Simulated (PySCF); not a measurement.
# From a computed spectrum to the compound

A species of 5 atoms with charge 3 has these harmonic modes (PBE, small Gaussian bases with core potentials, PySCF 2.14.0):

| cm⁻¹ | km/mol | symmetry |
| --- | --- | --- |
| 31 | 0.4 | a1 |
| 232 | 4.6 | a1 |
| 244 | 5.0 | b2 |
| 246 | 0.0 | a2 |
| 246 | 0.0 | b1 |
| 249 | 11.2 | b2 |
| 259 | 0.3 | a1 |
| 2274 | 7.1 | b2 |
| 2274 | 2.1 | a1 |

Q: Which species is it, and in which structure?

A: [Sm(CO)2]3+ (singlet in the valence; each metal's 4f electrons, 5 of them, lie in its core potential, out of spins and levels):
```xyz
5

Sm   -0.0189    0.4792    0.0000
C     0.0378   -0.9574    2.2257
O     0.0615   -1.5574    3.1792
C     0.0378   -0.9574   -2.2257
O     0.0615   -1.5574   -3.1792
```
Ideal gas at 298.15 K and 1 bar: S = 373.4 J/(mol K), Cp = 86.0 J/(mol K), H − H(0 K) = 20.0 kJ/mol (rigid rotor, harmonic modes, spin degeneracy alone, that of the 4f electrons in the core included; the modes under 60 cm⁻¹ make these uncertain). An lcecp potential fixes the number of 4f electrons, so in runs with it no electron can move into or out of that shell.
 The answer isn't unique; the calculation gave this one.

The PySCF run behind this (5 atoms in its input) took 29 s (wall time) on 2 threads of Arm Neoverse V2. The host was shared, so the time is rough.
